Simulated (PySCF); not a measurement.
Calculated NMR parameters of C#C[C@@H]([SiH3])[C@H](C)[SiH3]

| Item | Value |
| --- | --- |
| Formula | C5H12Si2 |
| SMILES | C#C[C@@H]([SiH3])[C@H](C)[SiH3] |
| InChI | InChI=1S/C5H12Si2/c1-3-5(7)4(2)6/h1,4-5H,2,6-7H3/t4-,5+/m0/s1 |
| Point group of the computed structure | C1 |
| Degrees of unsaturation | 2 |
| Carbon signals | 5 |
| Proton signals | 6 |

Numbering as in the mapped SMILES `[CH:1]#[C:2][C@@H:3]([SiH3:4])[C@H:5]([CH3:6])[SiH3:7]`. Each H is labelled by its parent atom.

Calculated, not measured (PySCF): geometry from GFN2-xTB, NMR shieldings at PBE0/pcSseg-1/GIAO. No solvent model, equivalent nuclei averaged, non-relativistic Hamiltonian, a single conformation.

Chemical shifts δ = σref − σ; TMS for 1H, 13C, 29Si, all at this level.

| carbon | δC, type | δH (multiplicity) | HMBC from (2–3 bonds) | span of the C tensor (ppm) |
| --- | --- | --- | --- | --- |
| C1 | 78.6, CH | 1.72 (m) | H(C3) | 198 |
| C2 | 91.8, C | – | H(Si4), H(C3), H(C1), H(C5) | 307 |
| C3 | 18.9, CH | 1.76 (m) | H(Si4), H(Si7), H(C1), H(C5), H(C6) | 32 |
| C5 | 23.9, CH | 1.25 (m) | H(Si4), H(Si7), H(C3), H(C6) | 30 |
| C6 | 20.1, CH3 | 1.19 (m) | H(Si7), H(C3), H(C5) | 27 |

Other nuclei:
| atoms | nucleus | environment | δ (ppm) | σ (ppm) |
| --- | --- | --- | --- | --- |
| H(Si4) | 1H | hydrogen on a silicon bonded to C | 4.07 | 27.64 |
| H(Si7) | 1H | hydrogen on a silicon bonded to C | 3.97 | 27.75 |
| Si7 | 29Si | silicon bonded to C, 3 H | -61.9 | 411.0 |
| Si4 | 29Si | silicon bonded to C, 3 H | -61.9 | 411.1 |

Carbon types of the structure: 1 × C, 3 × CH, 1 × CH3, leaving 6 H on heteroatoms. δC 91.8: alkyne carbon; the triple bond shields along its axis, which puts it between sp3 and sp2 carbons. δC 78.6: terminal alkyne carbon; the triple bond shields along its axis, which puts it between sp3 and sp2 carbons. δC 20.1: methyl carbon; aliphatic region, no heteroatom directly attached. δH 1.76: hydrogen on a propargylic sp3 CH bonded to Si. δH 1.72: hydrogen on a terminal alkyne carbon; it lies on the axis of the triple bond, in its shielding cone.

Shifts are as computed. Against solution values, carbons near 30 ppm lie about +3 ppm off and those near 130 ppm about +5 ppm. Of 1309 compounds with measured shifts, 239 miss one by over three times the rms of a fit or turn the order of signals round; such compounds aren't used in these exercises. Multiplicities follow the n + 1 count of equivalent neighbours, as no J values were calculated; m marks all less simple cases, F and P coupling included.

Time and hardware: the PBE0/pcSseg-1 NMR shielding run behind this (19 atoms in its input) took 61 s of wall time on one thread of Arm Neoverse N1, with a peak memory of 0.79 GiB. The host was shared with other jobs, which can slow a run.
